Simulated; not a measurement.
Results of a calculation; reference values are marked as such.
Species: Ne3+. Configuration: 1s1 2s2 2p3 3d1 (not the ground configuration). Code: a radial shooting solver on a logarithmic mesh with Libxc functionals. Model: non-relativistic Kohn-Sham, PBE, spin-polarised, spherical densities, point nucleus; open shells are filled with parallel spins first.

Unscreened Slater integrals over Kohn-Sham orbitals (hartree). They are taken over the spin-up orbitals.

integral        value
F0(3d,3d)     0.38933
F2(3d,3d)     0.19607
F4(3d,3d)     0.12570
F0(3d,2p)     0.51233
F2(3d,2p)     0.10131
G1(3d,2p)    0.073168
G3(3d,2p)    0.041418
F0(3d,2s)     0.51060
G2(3d,2s)    0.064542
F0(3d,1s)     0.51948
G2(3d,1s)  0.00058460
F0(2p,2p)      1.4111
F2(2p,2p)     0.65965
F0(2p,2s)      1.3142
G1(2p,2s)     0.76881
F0(2p,1s)      1.9542
G1(2p,1s)     0.30481
F0(2s,2s)      1.2506
F0(2s,1s)      1.7595
G0(2s,1s)     0.15172
F0(1s,1s)      6.1618

Derived for the open shells (J is the average intra-shell exchange parameter used in DFT+U). 2p: J = F2/5 = 0.1319 hartree. 3d: Racah B = F2/49 - 5 F4/441 = 0.002576 hartree, C = 35 F4/441 = 0.009977 hartree, C/B = 3.87, F4/F2 = 0.641, J = (F2 + F4)/14 = 0.02298 hartree.

Cost: the run behind this took 0.13 s (wall time) on one thread (processor not recorded).
